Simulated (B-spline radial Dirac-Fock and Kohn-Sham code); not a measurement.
**Kohn-Sham estimates against Dirac-Fock for the levels of Np⁷⁷⁺**

System: Np⁷⁷⁺, configuration [Ne] 3s2 3p4.

The density-functional columns are spherical, spin-unpolarised Dirac-Kohn-Sham results without Breit or QED terms: −ε is minus the orbital energy of the initial state and ΔSCF the difference of two total energies. The reference in the last column comes from Dirac-Fock ΔSCF + Breit + QED. All numbers are from a radial B-spline solver, in eV; a selection of levels is shown. The Kohn-Sham columns are given as differences from the reference. For the 1s level of heavy atoms much of the gap between ΔSCF and the reference is the Breit and QED part, -761.3 eV here; for other levels the error of the functional can be larger.

```
level  LDA −ε − DF  LDA ΔSCF − DF  Dirac-Fock
    K        -88.2         +763.0    125860.3
   L1       -210.8           -2.0     29321.5
   L2       -128.7         +131.5     28564.9
   M1        -77.2           +8.1     11676.4
 M2,3        -60.8          +24.4     10668.1
```

Values without a named source are computed, but for edge energies of neutral atoms, which are taken from tables.
